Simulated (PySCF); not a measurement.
ClH7OSi3, SMILES [SiH3]O[SiH2][SiH2]Cl. Heavy atoms are numbered as in [SiH3:1][O:2][SiH2:3][SiH2:4][Cl:5]. Hydrogens are named by the atom that carries them.

The structure is a stationary point at B3LYP-D3(BJ)/def2-SVP. The structure was generated by enumeration, and PubChem lists no compound with its InChIKey, so it may never have been made. The values are those of a single conformer.

Level of theory: PBE/def2-TZVP (PySCF).

ESP charges are fitted to the potential on shells at 1.4 to 2.0 van der Waals radii. Atomic charges (e), one atom of each kind:

```json
[
 {"atom": "Si1 (SiH3)", "IAO": "0.82", "Mulliken": "0.25", "Löwdin": "0.14", "ESP fit": "0.28", "meta-Löwdin": "0.69"},
 {"atom": "O2", "IAO": "-0.84", "Mulliken": "-0.32", "Löwdin": "-0.01", "ESP fit": "[?]", "meta-Löwdin": "-0.79"},
 {"atom": "Si3 (SiH2)", "IAO": "0.70", "Mulliken": "0.24", "Löwdin": "0.05", "ESP fit": "0.27", "meta-Löwdin": "0.60"},
 {"atom": "Si4 (SiH2)", "IAO": "0.44", "Mulliken": "0.18", "Löwdin": "-0.14", "ESP fit": "[?]", "meta-Löwdin": "0.37"},
 {"atom": "Cl5", "IAO": "-0.31", "Mulliken": "-0.23", "Löwdin": "0.19", "ESP fit": "[?]", "meta-Löwdin": "-0.29"},
 {"atom": "H on Si1", "IAO": "-0.13", "Mulliken": "-0.02", "Löwdin": "-0.04", "ESP fit": "[?]", "meta-Löwdin": "-0.09"},
 {"atom": "H on Si3", "IAO": "-0.11", "Mulliken": "-0.02", "Löwdin": "-0.02", "ESP fit": "-0.05", "meta-Löwdin": "-0.08"},
 {"atom": "H on Si4", "IAO": "-0.09", "Mulliken": "-0.01", "Löwdin": "-0.03", "ESP fit": "0.01", "meta-Löwdin": "-0.07"}
]
```

Problem. What belongs in the gaps? (The exact figures need the calculation; the answer reports its results.)

Solution. 
- O2, ESP fit: -0.23
- Si4 (SiH2), ESP fit: 0.03
- Cl5, ESP fit: -0.12
- H on Si1, ESP fit: -0.05

Computed Mayer and Wiberg (Löwdin basis) orders of the bonds:
```csv
bond,Mayer,Wiberg
Si1–O2,1.17,1.61
O2–Si3,1.16,1.58
Si3–Si4,0.92,1.12
Si4–Cl5,1.13,1.80
```
